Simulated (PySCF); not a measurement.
Predicted microwave data (PBE0-D3(BJ)/def2-SVP geometry optimisation, gas phase in PySCF 2.14.0) for one isomer of C2H6O2Si:

| Item | Value |
| --- | --- |
| Rotational constants | A = 7648, B = 2300, C = 2066 MHz |
| Dipole components | \|μa\| = 0.46 D, \|μb\| = 1.41 D, \|μc\| = 0.50 D |
| Inertial defect | -41.21 u·Å² |
| κ | -0.92 |

Question: Which candidate fits, each taken in the one conformer that was computed?
A. `[CH3:1][O:2][SiH2:3][CH:4]=[O:5]` with C1–O2–Si3–C4 178°, O2–Si3–C4–O5 -178°
B. `[O:1]=[CH:2][CH2:3][O:4][SiH3:5]` with O1–C2–C3–O4 180°, C2–C3–O4–Si5 -178°
C. `[CH2:1]=[CH:2][SiH:3]([OH:4])[OH:5]` with C1–C2–Si3–O4 0°, C2–Si3–O4–H -92°, C2–Si3–O5–H -178°
D. `[CH3:1][C:2](=[O:3])[O:4][SiH3:5]` with C1–C2–O4–Si5 180°
E. `[CH3:1][SiH2:2][O:3][CH:4]=[O:5]` with C1–Si2–O3–C4 180°, Si2–O3–C4–O5 0°
F. `[O:1]=[C:2]([OH:3])[CH2:4][SiH3:5]` with O1–C2–O3–H 0°, O1–C2–C4–Si5 -87°

Answer: F. It is O=C(O)C[SiH3], a near-prolate asymmetric top, point group C1. The candidates at the same level (rigid rotor, commonest isotopes):

```json
{"SMILES": "C=C[SiH](O)O", "A (MHz)": "5977", "B (MHz)": "3095", "C (MHz)": "2340", "μa (D)": "0.19", "μb (D)": "1.21", "μc (D)": "1.31", "Δ (u·Å²)": "-31.82", "point group": "C1", "rotor": "asymmetric top"}
{"SMILES": "C[SiH2]OC=O", "A (MHz)": "12723", "B (MHz)": "2206", "C (MHz)": "1947", "μa (D)": "2.11", "μb (D)": "1.23", "μc (D)": "0.00", "Δ (u·Å²)": "-9.28", "point group": "–", "rotor": "near-prolate asymmetric top"}
{"SMILES": "CC(=O)O[SiH3]", "A (MHz)": "9986", "B (MHz)": "2559", "C (MHz)": "2116", "μa (D)": "0.32", "μb (D)": "1.59", "μc (D)": "0.00", "Δ (u·Å²)": "-9.27", "point group": "Cs", "rotor": "asymmetric top"}
{"SMILES": "O=C(O)C[SiH3]", "A (MHz)": "7648", "B (MHz)": "2300", "C (MHz)": "2066", "μa (D)": "0.46", "μb (D)": "1.41", "μc (D)": "0.50", "Δ (u·Å²)": "-41.21", "point group": "C1", "rotor": "near-prolate asymmetric top"}
{"SMILES": "O=CCO[SiH3]", "A (MHz)": "25919", "B (MHz)": "1482", "C (MHz)": "1439", "μa (D)": "2.34", "μb (D)": "0.37", "μc (D)": "0.01", "Δ (u·Å²)": "-9.16", "point group": "–", "rotor": "–"}
{"SMILES": "CO[SiH2]C=O", "A (MHz)": "17219", "B (MHz)": "1754", "C (MHz)": "1640", "μa (D)": "2.96", "μb (D)": "0.02", "μc (D)": "0.02", "Δ (u·Å²)": "-9.26", "point group": "near Cs", "rotor": "near-prolate asymmetric top"}
```

`CO[SiH2]C=O` has A 125 % too high; `C=C[SiH](O)O` has B 35 % too high; `C[SiH2]OC=O` has A 66 % too high; `O=CCO[SiH3]` has A 239 % too high; `CC(=O)O[SiH3]` has A 31 % too high. No structure here is proved a minimum.

Cost: 6 timed runs behind this (PBE0-D3(BJ)/def2-SVP geometry optimisation; inputs of 11 atoms) needed 21 to 62 s of wall time each (median 30 s), on one thread of various Arm Neoverse and Intel Xeon processors (where recorded). Some hosts were shared with other jobs, which can slow a run.
